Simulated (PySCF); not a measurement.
Ti(CN)3: Ti(III) (d1), charge 0. The structure is a model geometry with rigid ligands and bond lengths from ionic radii, not a minimum; coordination trigonal planar, point group D3h, metal–donor distances 1.89 Å.

The d shell alone is too small an active space for Ti(CN)3 (an active orbital has only 0.70 squared overlap with the free ion's shell): its levels, fitted parameters, g values and moments show what this model gives and aren't sound predictions.

```
7

Ti    0.000    0.000    0.000
C     1.890    0.000    0.000
N     3.055    0.000    0.000
C    -0.945    1.637    0.000
N    -1.528    2.646    0.000
C    -0.945   -1.637    0.000
N    -1.528   -2.646    0.000
```

Method (PySCF 2.14, density fitting): CASSCF(1,5) with orbitals averaged over all microstates of the shell, strongly contracted NEVPT2 on the averaged canonical orbitals; basis x2c-TZVPall on the metal, x2c-SVPall elsewhere; spin-free X2C; gas phase; spin-orbit coupling by state interaction with the mean-field operator over all roots.

Task: What is the ground state?

Result: 2A1' (S = 1/2, orbital degeneracy 1), orbital occupations from the lowest 1.0 0.0 0.0 0.0 0.0, by NEVPT2.

Task: Where do the spin-allowed transitions within the shell lie?

Result: By NEVPT2: 2E'' at 326 cm⁻¹; 2E' at 13016 cm⁻¹ (768 nm). The strongest, at 13016 cm⁻¹, has f = 2.4e-03.

Task: Give the fitted ligand-field and repulsion parameters.

Result: At NEVPT2 level: orbital energies 0, 326, 326, 13016, 13016 cm⁻¹; ζ = 99 cm⁻¹ (free ion 152).

Task: What magnetic behaviour follows?

Result: The ground doublet has g = 0.147, 0.147, 1.681. μeff is 2.07 μB at 300 K and 0.92 μB at 10 K; the spin-only value is 1.73 μB.

The geometry is a model, and the complex may not exist in this form. NEVPT2 on the d shell alone tends to put d–d bands too high for such charged or covalently bound ions.

The job took 16 s on one thread of Arm Neoverse V1 (shared host), with 132 basis functions, launched as `OMP_NUM_THREADS=1 python lf_run.py task.json out`.
